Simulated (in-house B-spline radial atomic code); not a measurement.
RPA and G0W0 for Rn3+, [Xe] 4f14 5d10 6s2 6p3, highest spin, as one setting changes: the share of exact exchange in the PBE hybrid start. A dash marks a level of low quasi-particle weight. Computed with a B-spline radial code for spherical atoms: all electrons, scalar-relativistic (spin-free one-electron X2C), finite nucleus, each spin shell either full or empty, empty states to l = 9 with an (l + 1/2)⁻⁴ tail; G0W0 by contour deformation at full frequency.

Without the two-electron picture change, the correlation of inner shells comes somewhat too large for so heavy an element.

Spin-orbit coupling, left out, splits p levels strongly here.

```
share of exact exchange in the PBE hybrid start  mean-field level (eV)  G0W0 level (eV)  RPA correlation (Eh)
                                              0                 -35.72     6p up -41.17               -7.5147
                                            0.1                 -36.31     6p up -41.20               -7.4654
                                            0.2                 -36.90     6p up -41.23               -7.4173
                                            0.3                      ?                ?                     ?
                                            0.4                 -38.08     6p up -41.28               -7.3245
                                            0.5                 -38.68     6p up -41.29               -7.2797
                                            0.6                 -39.27     6p up -41.30               -7.2359
                                            0.7                      ?                ?                     ?
                                            0.8                 -40.46     6p up -41.32                -7.151
                                            0.9                 -41.06     6p up -41.33               -7.1098
                                              1                 -41.65     6p up -41.34               -7.0694
```

**Question.** What belongs in the row for 0.7?

**Answer.** mean-field level (eV): -39.87; G0W0 level (eV): 6p up -41.32; RPA correlation (Eh): -7.193.

**Question.** What belongs in the row for 0.3?

**Answer.** mean-field level (eV): -37.49; G0W0 level (eV): 6p up -41.26; RPA correlation (Eh): -7.3704.

**Question.** At what share of exact exchange does G0W0 leave the highest level unchanged?

**Answer.** Near 0.95, where the shift changes sign (-0.275 eV at 0.9, +0.316 eV at 1).

Time and hardware: 6 timed runs behind this took 17 s of wall time each, on one thread (processor not recorded).
